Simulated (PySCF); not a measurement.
Radial density of Rf⁶⁷⁺ (rutherfordium, charge +67)

BHandHLYP, [Kr] 4d1, 2D determinant. All numbers are calculated (PySCF 2.14, no relativity, point nucleus, in an even-tempered Gaussian basis (17 s from 11 bohr⁻², ratio 2.5; 11 p from 15 bohr⁻², ratio 2.5; 8 d from 15 bohr⁻², ratio 2.5; 4 f from 60 bohr⁻², ratio 2.7; 3 g from 90 bohr⁻², ratio 2.7)).

```tsv
r (bohr)	4πr²ρ (e/bohr)	4πr²(ρα − ρβ)
0.000253	0.6240	0.0000
0.000426	1.703	0.0000
0.000716	4.536	0.0000
0.00120	11.59	0.0000
0.00203	27.65	-0.0001
0.00341	58.75	-0.0001
0.00573	103.1	-0.0002
0.00965	134.7	0.0006
0.0162	128.8	0.0141
0.0273	151.1	0.1567
0.0459	192.3	0.9868
0.0772	156.9	2.2001
0.130	161.1	0.0753
0.218	55.16	4.3617
0.367	24.32	1.9844
0.618	0.1711	0.0176
```

A non-relativistic calculation at this Z misses sizeable relativistic shifts. Spin-orbit coupling, absent here, splits the open shell strongly.
